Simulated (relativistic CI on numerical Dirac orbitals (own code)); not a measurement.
## Es⁴⁹⁺: computed level list

These numbers are calculated, not measured: Dirac-Coulomb-Breit CI, orbitals from a KLI potential per configuration, model QED (radiative potential, 1s self-energy scaled to tabulated hydrogen-like ionisation energies), unscaled Slater integrals (own radial code, finite nucleus).

Configurations in the expansion (outside the closed core [Ar] 3d10): 4s2 4p6 4d10 4f4, 4s2 4p6 4d10 4f3 5s, 4s2 4p5 4d10 4f5, 4s2 4p6 4d10 4f2 5s2, 4s 4p6 4d10 4f5, 4s2 4p6 4d10 4f2 5s 5p, 4s2 4p6 4d10 4f3 5d, 4s2 4p6 4d10 4f2 5p2, 4s2 4p6 4d9 4f3 5s2, 4s2 4p6 4d10 4f3 6s. Levels of other configurations are missing.

The lowest level is 4s2 4p6 4d10 4f4 5I_4, with 42 % of that term; Hund's rules for 4s2 4p6 4d10 4f4 give 5I with J = 4, in agreement.

| No. | Configuration | Term | J | E (cm⁻¹) | % | Next component (%) | jj configuration (%) |
| --- | --- | --- | --- | --- | --- | --- | --- |
| 1 | 4s2 4p6 4d10 4f4 | 5I | 4 | 0 | 42 | 38 3H | 4f5/2^4 (94) |
| 2 | 4s2 4p6 4d10 4f4 | 3F | 2 | 53471 | 37 | 17 3D | 4f5/2^4 (98) |
| 3 | 4s2 4p6 4d10 4f4 | 5I | 5 | 141794 | 70 | 24 3H | 4f5/2^3 4f7/2 (96) |
| 4 | 4s2 4p6 4d10 4f4 | 3P | 0 | 164465 | 58 | 30 5D | 4f5/2^4 (96) |
| 5 | 4s2 4p6 4d10 4f4 | 5I | 4 | 173628 | 34 | 20 3G | 4f5/2^3 4f7/2 (92) |
| 6 | 4s2 4p6 4d10 4f4 | 5F | 1 | 185175 | 60 | 34 3D | 4f5/2^3 4f7/2 (98) |
| 7 | 4s2 4p6 4d10 4f4 | 3K | 6 | 186169 | 42 | 33 5I | 4f5/2^3 4f7/2 (90) |
| 8 | 4s2 4p6 4d10 4f4 | 3L | 7 | 195364 | 36 | 35 3K | 4f5/2^3 4f7/2 (95) |
| 9 | 4s2 4p6 4d10 4f4 | 3G | 3 | 199574 | 45 | 24 5F | 4f5/2^3 4f7/2 (98) |
| 10 | 4s2 4p6 4d10 4f4 | 3M | 8 | 201351 | 32 | 26 1L | 4f5/2^3 4f7/2 (97) |
| 11 | 4s2 4p6 4d10 4f4 | 5G | 2 | 203369 | 41 | 15 3D | 4f5/2^3 4f7/2 (98) |
| 12 | 4s2 4p6 4d10 4f4 | 5G | 3 | 210345 | 39 | 30 3F | 4f5/2^3 4f7/2 (98) |
| 13 | 4s2 4p6 4d10 4f4 | 3P | 2 | 220535 | 30 | 22 5S | 4f5/2^3 4f7/2 (94) |
| 14 | 4s2 4p6 4d10 4f4 | 3G | 5 | 240511 | 24 | 23 3I | 4f5/2^3 4f7/2 (94) |
| 15 | 4s2 4p6 4d10 4f4 | 3F | 4 | 272051 | 27 | 22 1G | 4f5/2^3 4f7/2 (91) |
| 16 | 4s2 4p6 4d10 4f4 | 5D | 1 | 296265 | 62 | 37 3P | 4f5/2^3 4f7/2 (97) |
| 17 | 4s2 4p6 4d10 4f4 | 5G | 4 | 312308 | 25 | 18 3H | 4f5/2^3 4f7/2 (79) |
| 18 | 4s2 4p6 4d10 4f4 | 5I | 6 | 312762 | 52 | 25 3K | 4f5/2^2 4f7/2^2 (81) |
| 19 | 4s2 4p6 4d10 4f4 | 3H | 6 | 322142 | 28 | 27 3K | 4f5/2^3 4f7/2 (79) |
| 20 | 4s2 4p6 4d10 4f4 | 3G | 5 | 337451 | 26 | 24 5G | 4f5/2^3 4f7/2 (70) |
| 21 | 4s2 4p6 4d10 4f4 | 5I | 7 | 337508 | 50 | 35 3L | 4f5/2^2 4f7/2^2 (91) |
| 22 | 4s2 4p6 4d10 4f4 | 5D | 2 | 341586 | 39 | 15 3F | 4f5/2^3 4f7/2 (69) |
| 23 | 4s2 4p6 4d10 4f4 | 5D | 3 | 342835 | 27 | 24 3F | 4f5/2^3 4f7/2 (76) |
| 24 | 4s2 4p6 4d10 4f4 | 3M | 8 | 349561 | 39 | 30 5I | 4f5/2^2 4f7/2^2 (93) |
| 25 | 4s2 4p6 4d10 4f4 | 3H | 4 | 358029 | 28 | 19 5G | 4f5/2^2 4f7/2^2 (95) |
| 26 | 4s2 4p6 4d10 4f4 | 3I | 5 | 362699 | 17 | 17 3G | 4f5/2^2 4f7/2^2 (90) |
| 27 | 4s2 4p6 4d10 4f4 | 5F | 2 | 366407 | 55 | 33 1D | 4f5/2^2 4f7/2^2 (96) |
| 28 | 4s2 4p6 4d10 4f4 | 3G | 3 | 369475 | 45 | 27 5F | 4f5/2^2 4f7/2^2 (97) |
| 29 | 4s2 4p6 4d10 4f4 | 3P | 1 | 378776 | 62 | 25 5F | 4f5/2^2 4f7/2^2 (98) |
| 30 | 4s2 4p6 4d10 4f4 | 3M | 9 | 383791 | 72 | 28 3L | 4f5/2^2 4f7/2^2 (100) |
| 31 | 4s2 4p6 4d10 4f4 | 5S | 2 | 384274 | 36 | 23 1D | 4f5/2^2 4f7/2^2 (86) |
| 32 | 4s2 4p6 4d10 4f4 | 3L | 8 | 387188 | 61 | 34 1L | 4f5/2^2 4f7/2^2 (98) |
| 33 | 4s2 4p6 4d10 4f4 | 3F | 4 | 392938 | 45 | 17 5F | 4f5/2^2 4f7/2^2 (95) |
| 34 | 4s2 4p6 4d10 4f4 | 3P | 0 | 397940 | 91 | 9 5D | 4f5/2^2 4f7/2^2 (98) |
| 35 | 4s2 4p6 4d10 4f4 | 3H | 5 | 399485 | 42 | 22 3I | 4f5/2^2 4f7/2^2 (91) |
| 36 | 4s2 4p6 4d10 4f4 | 3I | 6 | 401972 | 52 | 29 3H | 4f5/2^2 4f7/2^2 (96) |
| 37 | 4s2 4p6 4d10 4f4 | 3F | 2 | 403699 | 39 | 28 5G | 4f5/2^2 4f7/2^2 (97) |
| 38 | 4s2 4p6 4d10 4f4 | 3I | 7 | 412620 | 40 | 32 1K | 4f5/2^2 4f7/2^2 (95) |
| 39 | 4s2 4p6 4d10 4f4 | 3D | 3 | 415010 | 38 | 38 3F | 4f5/2^2 4f7/2^2 (87) |
| 40 | 4s2 4p6 4d10 4f4 | 5G | 4 | 418008 | 23 | 22 3H | 4f5/2^2 4f7/2^2 (77) |
| 41 | 4s2 4p6 4d10 4f4 | 3H | 6 | 420600 | 34 | 34 1I | 4f5/2^2 4f7/2^2 (88) |
| 42 | 4s2 4p6 4d10 4f4 | 1N | 10 | 429891 | 52 | 48 3M | 4f5/2^2 4f7/2^2 (96) |
| 43 | 4s2 4p6 4d10 4f4 | 3H | 4 | 442200 | 39 | 26 3F | 4f5/2^2 4f7/2^2 (98) |
| 44 | 4s2 4p6 4d10 4f4 | 3K | 6 | 447655 | 39 | 34 5G | 4f5/2^2 4f7/2^2 (92) |
| 45 | 4s2 4p6 4d10 4f4 | 3I | 5 | 451780 | 28 | 28 3H | 4f5/2^2 4f7/2^2 (84) |

Energies count from the lowest computed level. Filled j subshells are mostly left out of the jj labels.

The mean weight of the leading LS term, summed over parents, in these 45 levels is 42 %, and that of the leading jj configuration (from the same eigenvectors) 91 %, so jj coupling describes them better and the LS labels are nominal.

At this charge energies of transitions that change n are usually good to better than 1 %, and those within a shell (Δn = 0) to a few per cent.

LS names give the leading component of a level, which can be under half, so a name can repeat, a term be missing and a line seem to break the LS rules.

The run behind this needed 1.3 s of wall time on one thread (processor not recorded).
